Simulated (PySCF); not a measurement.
Coordinates in bohr (charge 0 multiplicity 1):
```
Th    0.0000    0.0000    0.0000
O     0.0000    0.0000    3.5965
O     0.0000    0.0000   -3.5965
```

All numbers come from BP86/[Th Stuttgart RSC 1997 with ECP60, O def2-TZVP], scalar-relativistic core potentials, density fitting, no spin–orbit coupling, PySCF.

This geometry of ThO₂ is a stationary point at this level.

Problem. What is the point group?

Solution. D∞h.

Problem. Is it a minimum?

Solution. No: it has 2 imaginary modes (one degenerate set), at 130i cm⁻¹ (πu).

Problem. Which band is strongest in the infrared?

Solution. 760 cm⁻¹ (σu+), 575 km/mol.

Problem. What are the dipole moment and the gap between the highest occupied and lowest empty levels?

Solution. 0.00 D and 1.86 eV.

Problem. Give the atomic charges and bond orders.

Solution. 
```csv
atom,Mulliken,Löwdin,polar tensor,Mayer order to Th1
Th1,1.16,0.60,2.30,–
"O2,3",-0.58,-0.30,-1.15,2.06
```

Other isomers or separated fragments may lie lower. At this level a singlet minimum of C2v symmetry lies 37 kJ/mol below this structure. With an element this heavy the missing spin–orbit coupling can shift these numbers.

Time and hardware: of two timed runs behind this (inputs of 3 atoms), the shorter took 22 s of wall time and the longer 42 s, on 4 threads (processor not recorded).
